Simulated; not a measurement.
Born–Oppenheimer molecular dynamics of C₂H₆STe (10 atoms, charge 0, multiplicity 1). It starts from a relaxed structure.

Computed with RHF/def2-SVP.

| Item | Value |
| --- | --- |
| ensemble | NVE (velocity Verlet) |
| time step | 0.25 fs |
| steps asked | 266 |
| starting velocities drawn for | 500 K |
| seed | 816671 |

First frame:

```xyz
10
Properties=species:S:1:pos:R:3
C -0.464 1.154 0.021
C -0.049 -0.311 -0.040
S 1.556 -0.570 -0.866
Te 0.054 -1.131 1.982
H 0.268 1.752 0.565
H -0.541 1.563 -0.988
H -1.437 1.266 0.503
H -0.804 -0.900 -0.551
H 1.171 -0.203 -2.093
H 0.330 -2.672 1.470
```

Task: What does the run give?

Result: The run went to its last step.

```yaml
steps_done: 266
time_covered: 66.5 fs
mean_temperature_over_the_second_half: 245 K
spread_of_the_potential_energy_over_the_second_half: 8.0 meV per atom
mean_potential_energy_of_the_second_half_above_the_start: 26.4 meV per atom
```

The conserved energy stayed within 0.099 meV per atom of its start (net change 0.024 meV per atom), so the integration is sound. Over the second half the temperature averaged 0.49 of the 500 K drawn at the start: a run that starts near a minimum puts about half its kinetic energy into the potential. A run of 0.067 ps of so small a system gives no equilibrium averages.

Task: What happens to the structure?

Result: The same pairs are bonded in the first frame and the last. Pairs count as bonded within 1.25 times the sum of covalent radii (0.12 Å more for H–H). Another seed would give other details.

Task: How do temperature and energy run in time?

Result: 
```
time (fs)  T (K)  potential energy less start (eV)  conserved less start (meV/atom)
        0    500                             0.000                             0.00
        2    328                             0.179                             0.08
        4    306                             0.201                             0.05
        6    266                             0.243                             0.04
        8    137                             0.377                             0.10
       10    256                             0.253                             0.02
       12    205                             0.306                             0.08
       14    302                             0.205                             0.04
       16    338                             0.168                             0.03
       18    220                             0.291                             0.09
       20    307                             0.200                             0.02
       22    175                             0.337                             0.08
       24    163                             0.349                             0.06
       26    215                             0.296                             0.04
       28    149                             0.364                             0.09
       30    301                             0.206                             0.02
       32    233                             0.277                             0.06
       34    206                             0.304                             0.06
       36    259                             0.249                             0.02
       38    107                             0.408                             0.09
       40    179                             0.332                             0.04
       42    184                             0.328                             0.06
       44    219                             0.291                             0.07
       46    348                             0.157                             0.03
       48    282                             0.227                             0.08
       50    354                             0.151                             0.04
       52    295                             0.212                             0.04
       54    164                             0.348                             0.08
       56    218                             0.292                             0.03
       58    143                             0.370                             0.08
       60    252                             0.257                             0.05
       62    313                             0.194                             0.03
       64    276                             0.233                             0.08
       66    392                             0.112                             0.01
```

Time of the run: 12 min on 2 threads of Arm Neoverse N1, on a shared host, peak memory 0.23 GiB.
